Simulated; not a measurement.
Starting geometry of a relaxation: [InFCl3]−, start shape: square planar, trans Cl/Cl, Cl/F.

```xyz
5

In     0.0000    -0.0944     0.0000
Cl     2.5606    -0.0944     0.0000
Cl     0.0000     2.4662     0.0000
Cl    -2.5606    -0.0944     0.0000
F      0.0000    -2.1828     0.0000
```
Charge -1, spin multiplicity 1.

What does the optimisation end at, by PBE0-D3(BJ)/def2-TZVPD with def2 ECPs, restricted as run?

After 5 energy evaluations the energy has fallen by 9.20 kcal/mol and the intended bonds are there, in a shape that is square planar, trans Cl/Cl, Cl/F. The end point (C2v): first-order saddle, 85i cm⁻¹. The lowest imaginary mode moves mainly F5, Cl2, Cl4. The symmetry of the start probably held the run here.
Followed downhill from there, the structure relaxes by a further 26.1 kcal/mol and now the bonds are those of the previous point, in a shape that is tetrahedral (now against before: sorted bond angles differing by up to 72°). The end point (C3v): minimum.

Final geometry:
```xyz
5

In     0.0000    -0.0410     0.0528
Cl     1.9512    -0.2745    -1.2805
Cl     0.0000     2.0585     1.1629
Cl    -1.9512    -0.2745    -1.2805
F      0.0000    -1.4683     1.4192
```

Bonds are judged by distance (1.2 times the sum of covalent radii, 1.32 for bridging hydrogen, 1.5 where pieces are held stiffly; atoms across a flat four-ring of two O, N, S or halogen bridges, and doubly bridged s-block atoms, are not joined).
